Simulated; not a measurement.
Values are calculated unless marked as measured or tabulated.
Ra4+, configuration [Xe] 4f14 5d10 6s1 6p4 5f1 (not the ground configuration).

Level of theory: scalar-relativistic Kohn-Sham, XLYP, spin-unpolarised, spherical densities, finite nucleus; Fermi nuclear charge, rms radius 5.7211 fm (a radial shooting solver on a logarithmic mesh with Libxc functionals).

Energy parts (eV):
total: -679208.45
kinetic: 784403.65
electron-nucleus: -1704299.59
Hartree: 252587.51
exchange-correlation: -11900.01

Orbitals (lengths in bohr, moments of r in powers of bohr; <r^-3> diverges for s and p1/2):
| orbital | occ. | eigenvalue (eV) | <r^-3> | <r> |
|---|---|---|---|---|
| 1s | 2 | -104174.1 | - | 0.01456 |
| 2s | 2 | -19178.64 | - | 0.06120 |
| 2p | 6 | -16175.02 | 39420 | 0.05639 |
| 3s | 2 | -4785.865 | - | 0.1579 |
| 3p | 6 | -3941.594 | 9397 | 0.1611 |
| 3d | 10 | -3156.282 | 1085 | 0.1463 |
| 4s | 2 | -1202.387 | - | 0.3439 |
| 4p | 6 | -925.9955 | 2408 | 0.3687 |
| 4d | 10 | -630.0986 | 250.6 | 0.3842 |
| 4f | 14 | -310.2553 | 54.36 | 0.3876 |
| 5s | 2 | -279.5683 | - | 0.7313 |
| 5p | 6 | -196.8932 | 528.4 | 0.8247 |
| 5d | 10 | -106.2511 | 42.67 | 0.9911 |
| 6s | 1 | -70.1887 | - | 1.622 |
| 6p | 4 | -50.0994 | 90.50 | 1.941 |
| 5f | 1 | -29.9292 | 3.179 | 1.728 |

The highest occupied level is 5f at -29.929 eV. Summed over all electrons, <r^2> = 46.15 bohr^2, which gives a Langevin (diamagnetic) susceptibility term of -36.6 x 10^-6 cm^3/mol.

Timing: the run behind this took 0.36 s on one thread (processor not recorded).
